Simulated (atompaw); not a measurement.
What the settings do to the PAW (atompaw) potential of lead

Base potential:

```json
{
  "Element": "Pb (Z = 82)",
  "Generator": "atompaw 4.2.0.5",
  "Type": "PAW",
  "Functional": "PBE",
  "Relativity": "scalar-relativistic",
  "Frozen core": "[Xe] 4f14 5d10",
  "Valence charge": "4",
  "Reference configuration": "6s2 6p2",
  "Partial waves": "6s (bound): rc 1.65 bohr; 6s channel at 3.45 Ry: rc 2.55 bohr; 6p (bound): rc 2.55 bohr; 6p channel at 0.05 Ry: rc 2.55 bohr; 6d channel at 0.05 Ry: rc 2.40 bohr",
  "Local potential": "bessel scheme, radius 2.55 bohr",
  "Core correction": "smooth core density matched at 1.95 bohr",
  "Augmentation charge": "sinc compensation charge, radius 1.90 bohr; PAW radius 2.55 bohr; waves and projectors: custom rrkj vanderbiltortho"
}
```

All-electron outer shells of the reference configuration (PBE, scalar-relativistic, ld1.x):

```json
{"shell": "5p", "level (eV)": "-85.83", "outermost node (bohr)": "0.49", "outermost maximum (bohr)": "0.88"}
{"shell": "5d", "level (eV)": "-21.18", "outermost node (bohr)": "0.52", "outermost maximum (bohr)": "1.07"}
{"shell": "6s", "level (eV)": "-12.04", "outermost node (bohr)": "1.01", "outermost maximum (bohr)": "1.95"}
{"shell": "6p", "level (eV)": "-3.50", "outermost node (bohr)": "1.18", "outermost maximum (bohr)": "2.67"}
```

Cutoffs, loose and tight: the cutoffs (Ry, on a coarse ladder) from which the occupation-weighted sum of valence levels, in a spherical-Bessel basis at the reference potential, stays within 10 and 1 mRy of its value at 400 Ry. They see the waves, projectors and local potential, not the compensation charge or the core. A dash means not determined.

A true bound ghost makes a file unfit for plane-wave use even where its test errors are small: the radial tests pick states by their node count and pass the ghost by.

| change | outcome | cutoff, loose | cutoff, tight | bound ghosts |
| --- | --- | --- | --- | --- |
| base | generated | 15 Ry | 30 Ry | d |
| augmentation sinc compensation charge, radius 1.90 bohr; PAW radius 2.55 bohr; waves and projectors: custom polynom2 7 10 vanderbiltortho | generated | 18 Ry | 21 Ry | s |
| reference 6s1.5 6p2.5; added wave 6d channel at 2.65 Ry: rc 2.55 bohr | generated | 15 Ry | 30 Ry | d |
| wave 6s channel at 3.45 Ry: rc 2.55 bohr becomes 6s channel at 3.45 Ry: rc 2.28 bohr | generated | 15 Ry | 30 Ry | d |
| functional LDA (PW92); added wave 6d channel at 0.85 Ry: rc 2.25 bohr | generated | 15 Ry | 30 Ry | d |
| augmentation sinc compensation charge, radius 2.30 bohr; PAW radius 2.55 bohr; waves and projectors: custom rrkj vanderbiltortho | generated | 15 Ry | 30 Ry | d |
| wave 6d channel at 0.05 Ry: rc 2.40 bohr becomes 6d channel at -0.05 Ry: rc 2.40 bohr | generated | 15 Ry | 30 Ry | d |
| waves 6s (bound); 6s channel at 3.45 Ry; 6p (bound); 6p channel at 0.05 Ry; 6d channel at 0.05 Ry; augmentation sinc compensation charge, radius 1.90 bohr; PAW radius 2.55 bohr; waves and projectors: bloechl | failed: atompaw: The overlap operator has at least one negative eigenvalue! | – | – | – |
| core correction smooth core density matched at 2.10 bohr | generated | 15 Ry | 30 Ry | d |

What comes out with this change to the base: wave 6d channel at 0.05 Ry: rc 2.40 bohr becomes 6d channel at 0.05 Ry: rc 2.54 bohr?

outcome: generated; cutoff, loose: 15 Ry; cutoff, tight: 30 Ry; bound ghosts: none.

What comes out with this change to the base: all radii scaled by about 0.97 (s 1.60, p 2.46, d 2.32 bohr); local potential bessel scheme, radius 2.46 bohr; augmentation sinc compensation charge, radius 1.84 bohr; PAW radius 2.46 bohr; waves and projectors: custom rrkj vanderbiltortho; core correction smooth core density matched at 1.88 bohr?

outcome: generated; cutoff, loose: 40 Ry; cutoff, tight: 60 Ry; bound ghosts: d, s.

Time and hardware: 11 timed runs behind this (1 unconverged or failed) lasted 10 to 14 s of wall time each (median 12 s), on one thread (processor not recorded).
